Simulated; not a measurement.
Values are calculated unless marked as measured or tabulated.
All-electron atom: Ir4+ in [Xe] 4f14 5d4 6d1 (not the ground configuration). Level of theory: Dirac Kohn-Sham, LDA (Slater exchange, Perdew-Wang correlation), spin-unpolarised, spherical densities, finite nucleus; open shells fill j = l - 1/2 first; Fermi nuclear charge, rms radius 5.4032 fm (a radial shooting solver on a logarithmic mesh with Libxc functionals).

Normalised radial functions P(r) = r R(r) (large component), r in bohr:

r	5d3/2
0.001211	0.0000
0.001654	0.0001
0.002241	0.0001
0.003062	0.0002
0.00415	0.0005
0.00567	0.0011
0.007684	0.0023
0.0105	0.0049
0.01423	0.0103
0.01944	0.0217
0.02634	0.0429
0.03599	0.0821
0.04916	0.1448
0.06663	0.2247
0.09102	0.2968
0.1234	0.2934
0.1685	0.1391
0.2284	-0.1533
0.312	-0.4237
0.4229	-0.4013
0.5777	0.0018
0.783	0.5465
1.07	0.9074
1.45	0.8849
1.981	0.5767
2.706	0.2424
3.667	0.0617
5.01	0.0073
6.789	0.0003
9.275	0.0000

5d3/2: eigenvalue -57.534 eV, 2 radial nodes at r = 0.197, 0.577 bohr, <r> = 1.43 bohr, 90 % of the charge inside 2.12 bohr.

The run behind this took 0.18 s of wall time on one thread (processor not recorded).
